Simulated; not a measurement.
Problem. Name a neutral molecule of C, N, Si and H with LUMO energy (PBE/def2-TZVPP) between -0.05 and 0.25 eV and size of the dipole moment (ωB97M-V/def2-TZVPP) between 0.70 and 1.00 D (PBE0-D4/def2-TZVP geometry).

Solution. `C[Si](C)(C)N` (0.04 eV, 0.79 D); `C[SiH2]N(C)C` (0.22 eV, 0.83 D); `C[Si](N)(N)N` (0.06 eV, 0.81 D); `CN(C)[SiH](C)C` (0.23 eV, 0.74 D). Other molecules can fit too; these were computed, each in one conformer that needn't be the lowest.

Wall times of runs on species here: PBE0-D4/def2-TZVP vibrational analysis (3 runs), 93 s to 2.9 min each. They ran on 2 to 8 threads of various AMD EPYC, Arm Neoverse and Intel Xeon processors, plus one NVIDIA H100 GPU for one of the runs. Shared hosts and GPUs; development build.
